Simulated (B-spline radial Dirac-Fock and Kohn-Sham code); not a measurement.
Magnetic form factor of the 5d shell of Np²³⁺

System: neptunium as Np²³⁺, 1s2 2s2 2p6 3s2 3p6 3d10 4s2 4p6 4d10 4f14 5s2 5p6 5d2.

Level of theory: Dirac-Fock orbitals of the configuration average with a finite nucleus; a B-spline atomic structure program. ⟨j_K⟩ is the integral of the 5d radial density with the spherical Bessel function j_K(4πsr), s = sin θ/λ.

| s (Å⁻¹) | ⟨j0⟩ | ⟨j2⟩ | ⟨j4⟩ |
| --- | --- | --- | --- |
| 0 | 1.0000 | 0.0000 | 0.0000 |
| 0.07 | 0.9772 | 0.0091 | 0.0000 |
| 0.08 | 0.9703 | 0.0118 | 0.0000 |
| 0.1 | 0.9539 | 0.0183 | 0.0001 |
| 0.12 | 0.9341 | 0.0260 | 0.0002 |
| 0.14 | 0.9113 | 0.0349 | 0.0004 |
| 0.17 | 0.8715 | 0.0501 | 0.0009 |
| 0.21 | 0.8096 | 0.0733 | 0.0021 |
| 0.26 | 0.7210 | 0.1052 | 0.0046 |
| 0.31 | 0.6242 | 0.1380 | 0.0087 |
| 0.38 | 0.4839 | 0.1810 | 0.0176 |
| 0.46 | 0.3304 | 0.2194 | 0.0326 |
| 0.56 | 0.1688 | 0.2433 | 0.0572 |
| 0.68 | 0.0378 | 0.2335 | 0.0900 |
| 0.83 | -0.0304 | 0.1766 | 0.1232 |
| 1.01 | -0.0199 | 0.0877 | 0.1351 |
| 1.23 | 0.0297 | 0.0109 | 0.1072 |
| 1.49 | 0.0545 | -0.0111 | 0.0506 |

Radial moments of the shell: ⟨r²⟩ = 0.6383, ⟨r⁴⟩ = 0.5672, ⟨r⁶⟩ = 0.6457 in powers of bohr.

Values without a named source are computed, but for edge energies of neutral atoms, which are taken from tables.
